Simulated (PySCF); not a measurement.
Br2Sn, triplet, at a GFN2-xTB geometry (such geometries of metal compounds can be far from the true shape) (the spin is typed, not shown lowest) (all electrons, no relativity). Base run: PBE0/3-21G run with PySCF.

Geometry (Å):
```xyz
3

Sn    -0.0253     0.0035     1.2594
Br     0.8581     1.3857    -0.8867
Br    -0.8221    -1.3908    -0.9126
```
Charge 0, spin multiplicity 3.
Orbitals are unrestricted.
All else is at PySCF's defaults.
Base energy -11121.39838 Eh.

Variants of this job, named by their change:

```
change                                                           ΔE vs base (eV)  <S^2>  SCF cycles  dipole (D)
---------------------------------------------------------------  ---------------  -----  ----------  ----------
base                                                                        0.00  2.003          11        1.56
reference = restricted open-shell                                           0.02  2.000          10        1.57
charge = 0; multiplicity = 5                                                3.80  6.003          11        0.40
charge = 1; multiplicity = 4                                                9.79  3.754          11           -
charge = 2; multiplicity = 3                                               22.41  2.010          12           -
charge = 1; multiplicity = 2                                                6.88  0.755          11           -
charge = -1; multiplicity = 2                                              -3.69  0.752           9           -
charge = 0; multiplicity = 1                                                   …      …           9           …
charge = 0; multiplicity = 7                                                   …      …          11           …
charge = 1; multiplicity = 2; reference = restricted open-shell             6.90  0.750          10           -
```

Complete the blanks.


- charge = 0; multiplicity = 1, ΔE vs base (eV): -1.90
- charge = 0; multiplicity = 1, <S^2>: 0.000
- charge = 0; multiplicity = 1, dipole (D): 5.22
- charge = 0; multiplicity = 7, ΔE vs base (eV): 9.72
- charge = 0; multiplicity = 7, <S^2>: 12.003
- charge = 0; multiplicity = 7, dipole (D): 5.27

Open shells are given as the SCF converged; they aren't shown to be the lowest states, and a large step between rows can be another state.

All states are at the same geometry, so the differences are vertical. Another spin state of an ion may lie lower. Anions depend strongly on diffuse functions, and one that lies above the neutral species isn't bound at this level. A row whose <S^2> is well above S(S+1) is a mixture of spin states.
